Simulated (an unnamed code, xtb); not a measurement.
One start, two levels: C2H9NSi (intended: SMILES C[C@H](N)[SiH3]), force-field geometry of the drawing.

```xyz
13

C      1.0281    -0.9900     0.3260
C      0.0746     0.2042     0.3745
N     -1.1533    -0.1582     1.0798
Si    -0.3396     0.7618    -1.3724
H      0.5492    -1.8519    -0.1865
H      1.3038    -1.2972     1.3572
H      1.9605    -0.7174    -0.2134
H      0.5751     1.0478     0.9001
H     -1.7518     0.6965     1.1565
H     -0.9036    -0.4191     2.0617
H     -1.0026    -0.3352    -2.0933
H     -1.2377     1.9245    -1.3154
H      0.8973     1.1341    -2.0748
```
Charge 0, spin multiplicity 1.

With GFN2-xTB in xtb 6.7.1 the first stationary point (minimum) lies 2.21 kcal/mol below the start; the intended bonds are there; point group C1.

Task: What does PBE0/def2-TZVP, restricted in the unnamed code give from the same start?

Result: The same connectivity: the first stationary point (minimum) lies 2.21 kcal/mol below the start; the intended bonds are there; point group C1.
Bonds (Å): C1–C2 1.521, C1–H5 1.093, C1–H6 1.096, C1–H7 1.093, C2–N3 1.462, C2–Si4 1.892, C2–H8 1.104, N3–H9 1.012, N3–H10 1.015, Si4–H11 1.486, Si4–H12 1.490, Si4–H13 1.490; angles (°): C2–C1–H5 110.8, C2–C1–H6 110.7, C2–C1–H7 111.5, H5–C1–H6 107.7, H5–C1–H7 108.6, H6–C1–H7 107.4, C1–C2–N3 109.4, C1–C2–Si4 110.9, C1–C2–H8 107.8, N3–C2–Si4 108.2, N3–C2–H8 113.1, Si4–C2–H8 107.4, C2–N3–H9 111.4, C2–N3–H10 110.6 (the first ones only).  Bonds are judged by distance (1.2 times the sum of covalent radii, 1.32 for bridging hydrogen, 1.5 where pieces are held stiffly; atoms across a flat four-ring of two O, N, S or halogen bridges, and doubly bridged s-block atoms, are not joined).
